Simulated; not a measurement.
# Cost against result

Saddle point of CH₆BClO, closed shell (CH₅BO ([BH2][O][CH3]) + HCl → BH₂Cl ([BH2][Cl]) + CH₄O ([CH3][OH]) (still joined by a long B–O bond); bonds formed: B1–Cl7, O2–H6; bonds broken: H6–Cl7; bonds weakened to dative contacts: B1–O2), PBE0-D4/def2-TZVP structure:

```
10
angstrom
B -0.8456 0.6839 -0.5926
O -0.2874 0.1260 0.6358
C 0.3835 -1.1313 0.5364
H -0.7340 0.0289 -1.5833
H -1.7036 1.4891 -0.4252
H 0.5608 1.0838 0.4551
Cl 0.9805 2.0659 -0.5833
H 0.8150 -1.3557 1.5108
H -0.3388 -1.9021 0.2682
H 1.1697 -1.0884 -0.2217
```

Barriers are electronic and count from the start structure reached by relaxing down the imaginary mode.

Computed with an electronic-structure code (basis: as named in each row); correlated methods freeze the cores. B3LYP uses VWN-RPA correlation. Extrapolation: Hartree–Fock as exp(−7.88 √X), correlation as X^−2.97.

Times are rough, for one single point on 4 threads of a shared host (Intel Xeon).

The estimate by CCSD(T) at an estimated basis limit (MP2 extrapolated from triple and quadruple zeta, plus CCSD(T) − MP2 in triple zeta) is 0.920 eV.

```tsv
method	basis	time (s)	barrier (eV)	method less estimate
HF	STO-3G	under 1	0.817	-0.103
PBE-D4	STO-3G	under 1	0.069	-0.852
SPW92	def2-SVP	under 1	0.287	-0.634
PBE-D4	def2-SVP	1	0.585	-0.335
B3LYP-D4	6-31G	1	0.972	0.051
PBE0-D4	def2-SVP	1	0.702	-0.218
SPW92	def2-TZVPP	2	0.428	-0.492
PBE-D4	def2-TZVPP	3	0.694	-0.227
BLYP-D4	def2-TZVPP	3	0.884	-0.037
B3LYP-D4	def2-TZVPP	4	0.942	0.022
BHLYP-D4	def2-TZVPP	4	1.055	0.135
CAM-B3LYP-D4	def2-TZVPP	4	0.969	0.048
PBE0-D4	def2-TZVPP	4	0.783	-0.137
wB97M-V	def2-SVP	5	0.768	-0.152
r2SCAN-D4	def2-TZVPP	5	0.736	-0.184
CCSD(T)	def2-SVP	6	0.988	0.068
r2SCAN0-D4	def2-TZVPP	6	0.804	-0.116
RPA on PBE	def2-TZVPP	6	0.943	0.022
B2PLYP	def2-TZVPP	7	0.964	0.043
PBE-QIDH	def2-TZVPP	7	0.842	-0.079
wB97X-V	def2-TZVPP	9	0.913	-0.008
wB97M-V	def2-TZVPP	9	0.884	-0.037
B97M-V	def2-TZVPP	10	0.949	0.029
MP2	def2-QZVPP	33	0.849	-0.071
CCSD(T)	def2-TZVPP	78	0.937	0.017
```

All methods are single points on the PBE0-D4 structures.

T1 diagnostic: at most 0.013.

Hydrogen chloride, the by-product of chloride precursors, can attack films and sites by steps of this kind.

Labels in which every atom is bracketed show which atoms are joined, not bond orders.
